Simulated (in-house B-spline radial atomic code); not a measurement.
Radial electron density of Lr VII (Lr6+), [Rn] (5f5/2)5 (5f7/2)6. Level of theory: Dirac-Hartree-Fock, average of the jj configuration, Fermi nucleus of rms radius 5.94651 fm; calculated with a radial B-spline atomic code at the basis-set limit.

Columns: r (bohr), 4πr²n(r) (electrons per bohr), bar.

```
0.000194     5.06 #
0.000241    6.955 #
0.000299    9.429 ##
0.000371    12.65 ###
0.000461    16.85 ####
0.000572     22.2 #####
 0.00071    29.01 ######
0.000881    37.54 ########
 0.00109    47.91 ##########
 0.00136    60.98 #############
 0.00168    75.71 ################
 0.00209    93.06 ####################
 0.00259    111.6 ########################
 0.00322    130.9 ############################
   0.004    148.8 ################################
 0.00496    162.9 ###################################
 0.00615    171.1 #####################################
 0.00764    171.7 #####################################
 0.00948    165.1 ###################################
  0.0118    154.8 #################################
  0.0146    148.1 ################################
  0.0181    151.9 #################################
  0.0225    169.1 ####################################
  0.0279      192 #########################################
  0.0347    204.9 ############################################
   0.043    195.9 ##########################################
  0.0534    174.7 ######################################
  0.0662    168.7 ####################################
  0.0822    189.2 #########################################
   0.102    204.6 ############################################
   0.127    179.3 ######################################
   0.157    141.1 ##############################
   0.195    139.7 ##############################
   0.242    155.3 #################################
   0.301    129.4 ############################
   0.373    79.77 #################
   0.463    57.65 ############
   0.574    56.49 ############
   0.713    47.46 ##########
   0.885    32.69 #######
     1.1    21.15 #####
    1.36    12.48 ###
    1.69    5.515 #
     2.1    1.601 
    2.61   0.2705 
    3.23  0.02462 
    4.01 0.0009476 
    4.98 1.282e-05
```

On this grid the curve has 4 maxima, near 0.00764, 0.0347, 0.102, 0.242 bohr.

The 5f5/2 radial function P(r) = rR(r), positive near the nucleus, with its small component Q(r) (sign convention: Q ≈ (P' + κP/r)/2c):

| r (bohr) | P | Q |
| --- | --- | --- |
| 0.0146 | 0.00137 | 0.001868 |
| 0.0225 | 0.005762 | 0.005294 |
| 0.0347 | 0.02258 | 0.01348 |
| 0.0534 | 0.0777 | 0.02906 |
| 0.0822 | 0.2209 | 0.0493 |
| 0.127 | 0.4726 | 0.05778 |
| 0.195 | 0.632 | 0.03401 |
| 0.301 | 0.2665 | -0.01032 |
| 0.463 | -0.6269 | -0.03124 |
| 0.713 | -1.169 | -0.01893 |
| 1.1 | -0.8678 | -0.004409 |
| 1.69 | -0.333 | 3.465e-05 |
| 2.61 | -0.05565 | 0.0001842 |
| 4.01 | -0.002668 | 1.473e-05 |

The calculation behind this took 1.4 s of wall time on one thread (processor not recorded).
